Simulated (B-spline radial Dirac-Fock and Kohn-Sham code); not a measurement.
Sg⁸⁰⁺: scattering cross sections and density moments

System: Sg⁸⁰⁺, configuration [Ar] 3d8 (predicted ground configuration).

The run's input, task.json:

```json
{"items": [{
  "Z": 106,
  "q": 80,
  "cfg": [[1, 0, 2], [2, 0, 2], [2, 1, 6], [3, 0, 2], [3, 1, 6], [3, 2, 8]],
  "A": 269,
  "rrms": 5.9666,
  "do": ["scatter"],
  "s": [0.0, 0.05, 0.1, 0.15, 0.2, 0.25, 0.3, 0.35, 0.4, 0.45, 0.5, 0.6, 0.7, 0.8, 0.9, 1.0, 1.1, 1.2, 1.4, 1.6, 1.8, 2.0, 2.5, 3.0, 3.5, 4.0, 5.0, 6.0],
  "pz": [0, 0.1, 0.2, 0.3, 0.4, 0.5, 0.6, 0.8, 1.0, 1.2, 1.4, 1.6, 1.8, 2.0, 2.5, 3.0, 4.0, 5.0, 7.0, 10.0, 15.0, 20.0, 30.0, 40.0, 60.0, 100.0],
  "hv_scatter": [1000, 2000, 5000, 20000, 30000, 100000, 200000, 500000]
}]}
```

Command: `python xray_run.py task.json out`

Level of theory: Dirac-Fock orbitals of the configuration average with a finite nucleus; a radial finite-basis atomic code.

| Quantity | Value |
| --- | --- |
| Sum of ⟨r⟩ | 2.202 bohr |
| Sum of ⟨r²⟩ | 0.2640 bohr² |
| Sum of ⟨1/r⟩ | 798.90 per bohr |
| Langevin diamagnetic susceptibility | -0.209 × 10⁻⁶ cm³/mol |
| Lamb shielding (α²/3)Σ⟨1/r⟩ | 14180 ppm |

Coherent scattering is the Thomson cross section weighted by f₀², without anomalous dispersion; incoherent scattering is Klein-Nishina weighted by S. The Lamb formula is the non-relativistic shielding expression. Electron correlation is left out. A dash stands where the photon energy is too low for the impulse approximation behind that column.

```
hν (keV)  coherent (b)  incoherent (b)  incoherent per electron (b)
       1         449.5               –                            –
       2         448.8               –                            –
       5         444.3               –                            –
      20         374.6               –                            –
      30         307.5               –                            –
     100         78.88           6.679                        0.257
     200         27.40           7.696                        0.296
     500         5.716           6.701                        0.258
```

Incoherent scattering overtakes coherent scattering between 200 and 500 keV.

Values without a named source are computed, but for edge energies of neutral atoms, which are taken from tables.
